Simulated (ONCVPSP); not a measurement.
**Plane-wave convergence, ONCV potential for iron (Fe)**

```
Element                 : Fe
Generator               : ONCVPSP 4.0.1
Type                    : optimised norm-conserving Vanderbilt (ONCV)
Functional              : LDA (Perdew-Zunger)
Relativity              : scalar-relativistic
Frozen core             : [Ar]
Valence charge          : 8
Reference configuration : 3d6.5 4s1.5
Partial waves           : 4s: rc 1.95 bohr, ncon 4, nbas 7, qcut 3 1/bohr, 2 projectors, debl 2.2 Ha; p scattering state at 0.16 Ha: rc 1.90 bohr, ncon 4, nbas 7, qcut 4.8 1/bohr, 2 projectors, debl 2.6 Ha; 3d: rc 0.90 bohr, ncon 5, nbas 8, qcut 9.3 1/bohr, local; f scattering state at 0.13 Ha: rc 1.75 bohr, ncon 4, nbas 8, qcut 5.8 1/bohr, 3 projectors, debl 0.9 Ha
Local potential         : the d channel
Core correction         : Teter function, fcfact 3.25, rcfact 1.7
```

Task: For each optimised wave give the share of its norm inside rc, the residual kinetic energy above qcut (Ha) and the cutoffs (Ha) for errors of 10, 1, 0.1 and 0.01 mHa per electron.

Result:

```json
{"wave": "4s", "norm inside rc": "0.164", "residual KE": "5.3e-04", "10 mHa": "2.4", "1 mHa": "4.1", "0.1 mHa": "13.0", "0.01 mHa": "31.4"}
{"wave": "s projector 2", "norm inside rc": "0.127", "residual KE": "3.7e-02", "10 mHa": "10.4", "1 mHa": "40.9", "0.1 mHa": "48.0", "0.01 mHa": "64.9"}
{"wave": "p projector 1", "norm inside rc": "0.157", "residual KE": "1.6e-03", "10 mHa": "4.1", "1 mHa": "17.0", "0.1 mHa": "38.9", "0.01 mHa": "54.8"}
{"wave": "p projector 2", "norm inside rc": "0.139", "residual KE": "3.5e-02", "10 mHa": "15.7", "1 mHa": "49.9", "0.1 mHa": "58.5", "0.01 mHa": "79.0"}
{"wave": "3d", "norm inside rc": "0.422", "residual KE": "2.3e-01", "10 mHa": "220.6", "1 mHa": "270.3", "0.1 mHa": "300.4", "0.01 mHa": "368.6"}
{"wave": "f projector 1", "norm inside rc": "0.000", "residual KE": "3.1e-08", "10 mHa": "0.3", "1 mHa": "0.5", "0.1 mHa": "1.1", "0.01 mHa": "3.2"}
{"wave": "f projector 2", "norm inside rc": "0.025", "residual KE": "5.5e-05", "10 mHa": "4.0", "1 mHa": "9.8", "0.1 mHa": "15.6", "0.01 mHa": "21.0"}
{"wave": "f projector 3", "norm inside rc": "0.080", "residual KE": "5.4e-04", "10 mHa": "9.0", "1 mHa": "15.4", "0.1 mHa": "20.5", "0.01 mHa": "47.6"}
```

The occupied waves need 270 Ha and 300 Ha for 1 and 0.1 mHa. Rows with under 1 % of the norm inside rc give no meaningful cutoff. Note: ghosts flagged at negative energy: s at -574.1 eV, p at -27.1 eV, f at -2776.7 eV; GHOST(+) flagged for s at 8.9 eV. A true bound ghost makes a file unfit for plane-wave use. 1 of 4 tests not solved or not reliable.

The ONCVPSP run behind this took 4 s (wall time) on one thread (processor not recorded).
